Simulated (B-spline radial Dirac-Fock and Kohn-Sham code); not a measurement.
# Characteristic X-ray lines: Md⁴⁸⁺

System: mendelevium as Md⁴⁸⁺, [Kr] 4d10 4f7.

The run's input, task.json:

```json
{"items": [{
  "Z": 101,
  "q": 48,
  "cfg": [[1, 0, 2], [2, 0, 2], [2, 1, 6], [3, 0, 2], [3, 1, 6], [3, 2, 10], [4, 0, 2], [4, 1, 6], [4, 2, 10], [4, 3, 7]],
  "A": 258,
  "rrms": 5.8921,
  "do": ["binding"]
}]}
```

Launch: `python xray_run.py task.json out`

These are calculated numbers from a radial atomic solver; the model is Dirac-Fock (average of configuration) total-energy differences with a finite nucleus, the Breit interaction including its frequency dependence, and self-energy and vacuum-polarisation corrections. A line energy is the difference of two single-hole energies; the list is a selection of electric-dipole transitions between resolved j subshells. No correlation.

```csv
line,energy (keV),wavelength (Å)
Kβ2' (K-N3),144.366,0.085882
Kβ2'' (K-N2),143.925,0.086145
Kβ1 (K-M3),140.036,0.088537
Kβ3 (K-M2),138.572,0.089473
Kα1 (K-L3),124.185,0.099838
Kα2 (K-L2),118.099,0.10498
Lγ3 (L1-N3),27.223,0.45544
Lγ2 (L1-N2),26.782,0.46293
Lγ1 (L2-N4),26.579,0.46647
Lγ5 (L2-N1),25.625,0.48384
Lβ3 (L1-M3),22.893,0.54158
Lβ1 (L2-M4),22.593,0.54876
Lβ4 (L1-M2),21.429,0.57857
Lβ2 (L3-N5),20.574,0.60262
Lβ15 (L3-N4),20.493,0.60501
Lη (L2-M1),20.041,0.61865
Lβ6 (L3-N1),19.539,0.63455
Lα1 (L3-M5),16.784,0.73872
Lα2 (L3-M4),16.507,0.75110
Lℓ (L3-M1),13.955,0.88848
Mγ (M3-N5),4.7237,2.6247
Mζ1 (M5-N3),3.3971,3.6497
Mζ2 (M4-N2),3.2329,3.8350
```
